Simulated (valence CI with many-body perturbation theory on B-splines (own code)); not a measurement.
## Mc LXXIV: E2, M1 decay

Method: valence CI with perturbative core correlation (CI+MBPT): six valence electrons over a frozen Dirac-Fock core [Kr], a basis of 7 s, 7 p, 8 d, 6 f, 4 g, 1 h functions for each j, with the one-electron correlation potential Σ1 (screened to all orders), the two-electron term Σ2, the three-electron term Σ3, Breit, model QED; selected single and double excitations, second order for the rest, scaled by the run's own slope (own B-spline code, finite nucleus).

The last digits are not significant, and no measured levels were compared; by estimate large intervals hold to a few tenths of a per cent, small ones and those within an open d or f shell to about a per cent. Among the levels kept, up to 480 cm⁻¹ of a level comes from second order outside the variational space, and about a tenth of that is noise between levels of different J, which matters for small intervals. The list stops below the first excitations out of the core. Only levels of the ground parity were solved; by the run's estimate the other parity begins above the list, which can be wrong where configurations are misplaced. The start configuration was taken from a lighter ion of the sequence.

Lines 1 to 25 of 25 in falling wavelength, among levels below 2154400 cm⁻¹, chosen from the decays that carry over 1 % of a level's rate. Wavelengths and rates use the calculated energies. Electric multipoles are in the length gauge with retardation, E1 and E2 with the static RPA response of the core. M1 uses the relativistic operator with retardation. Weak lines are less certain than strong ones. Lines between different terms over intervals too small for the method are left out, as are lines whose strength nearly cancels. The highest levels of a list are the least certain. Branching is blank where the lifetime is uncertain.

Levels are named by their leading jj configuration (3d3/2^4 stands for four electrons in 3d with j = 3/2), which in mixed levels can hold well under half, so a name can repeat and another be missing. Letters in brackets count levels of one name in rising energy.

| λ vac (Å) | Upper | Lower | Type | A (s⁻¹) | Branch % |
| --- | --- | --- | --- | --- | --- |
| 2123 | (4d3/2^4 4d5/2^2) J=2 | (4d3/2^4 4d5/2^2) J=4 | E2 | 1.88e-02 | 100.0 |
| 875.5 | (4d3/2^3 4d5/2^3) J=0 | (4d3/2^3 4d5/2^3) J=1 [a] | M1 | 1.74e+04 |  |
| 829.7 | (4d3/2^4 4d5/2^2) J=0 | (4d3/2^4 4d5/2^2) J=2 | E2 | 8.15e+00 | 100.0 |
| 80.00 | (4d3/2^3 4d5/2^3) J=1 [a] | (4d3/2^4 4d5/2^2) J=0 | M1 | 1.10e+07 | 14.5 |
| 74.56 | (4d3/2^3 4d5/2^3) J=3 [a] | (4d3/2^4 4d5/2^2) J=2 | M1 | 1.80e+07 | 27.9 |
| 72.96 | (4d3/2^3 4d5/2^3) J=1 [a] | (4d3/2^4 4d5/2^2) J=2 | M1 | 6.50e+07 | 85.5 |
| 72.03 | (4d3/2^3 4d5/2^3) J=3 [a] | (4d3/2^4 4d5/2^2) J=4 | M1 | 4.64e+07 | 72.0 |
| 71.99 | (4d3/2^3 4d5/2^3) J=4 [a] | (4d3/2^4 4d5/2^2) J=4 | M1 | 5.54e+07 | 99.9 |
| 71.22 | (4d3/2^3 4d5/2^3) J=1 [b] | (4d3/2^4 4d5/2^2) J=0 | M1 | 2.60e+07 | 94.6 |
| 70.65 | (4d3/2^3 4d5/2^3) J=2 [b] | (4d3/2^4 4d5/2^2) J=0 | E2 | 5.94e+04 | 1.6 |
| 69.85 | (4d3/2^3 4d5/2^3) J=2 [a] | (4d3/2^4 4d5/2^2) J=2 | M1 | 3.40e+07 | 99.6 |
| 69.58 | (4d3/2^3 4d5/2^3) J=5 | (4d3/2^4 4d5/2^2) J=4 | M1 | 1.20e+07 | 99.0 |
| 69.58 | (4d3/2^3 4d5/2^3) J=5 | (4d3/2^4 4d5/2^2) J=4 | E2 | 1.22e+05 | 1.0 |
| 69.45 | (4d3/2^3 4d5/2^3) J=6 | (4d3/2^4 4d5/2^2) J=4 | E2 | 1.76e+04 | 100.0 |
| 69.34 | (4d3/2^3 4d5/2^3) J=3 [b] | (4d3/2^4 4d5/2^2) J=2 | M1 | 5.52e+06 | 29.6 |
| 67.35 | (4d3/2^3 4d5/2^3) J=0 | (4d3/2^4 4d5/2^2) J=2 | E2 | 4.39e+05 |  |
| 67.15 | (4d3/2^3 4d5/2^3) J=3 [b] | (4d3/2^4 4d5/2^2) J=4 | M1 | 1.29e+07 | 69.3 |
| 65.59 | (4d3/2^3 4d5/2^3) J=1 [b] | (4d3/2^4 4d5/2^2) J=2 | M1 | 1.37e+06 | 5.0 |
| 65.50 | (4d3/2^3 4d5/2^3) J=4 [b] | (4d3/2^4 4d5/2^2) J=2 | E2 | 2.18e+04 | 3.0 |
| 65.30 | (4d3/2^3 4d5/2^3) J=3 [c] | (4d3/2^4 4d5/2^2) J=2 | M1 | 6.61e+06 | 56.6 |
| 65.10 | (4d3/2^3 4d5/2^3) J=2 [b] | (4d3/2^4 4d5/2^2) J=2 | M1 | 3.47e+06 | 92.7 |
| 63.54 | (4d3/2^3 4d5/2^3) J=4 [b] | (4d3/2^4 4d5/2^2) J=4 | M1 | 6.02e+05 | 83.0 |
| 63.54 | (4d3/2^3 4d5/2^3) J=4 [b] | (4d3/2^4 4d5/2^2) J=4 | E2 | 9.21e+04 | 12.7 |
| 63.35 | (4d3/2^3 4d5/2^3) J=3 [c] | (4d3/2^4 4d5/2^2) J=4 | M1 | 5.00e+06 | 42.8 |
| 63.17 | (4d3/2^3 4d5/2^3) J=2 [b] | (4d3/2^4 4d5/2^2) J=4 | E2 | 1.94e+05 | 5.2 |

The run behind this took 10 min of wall time on one thread of Intel Xeon at 2.3 GHz. The host was shared with other jobs.
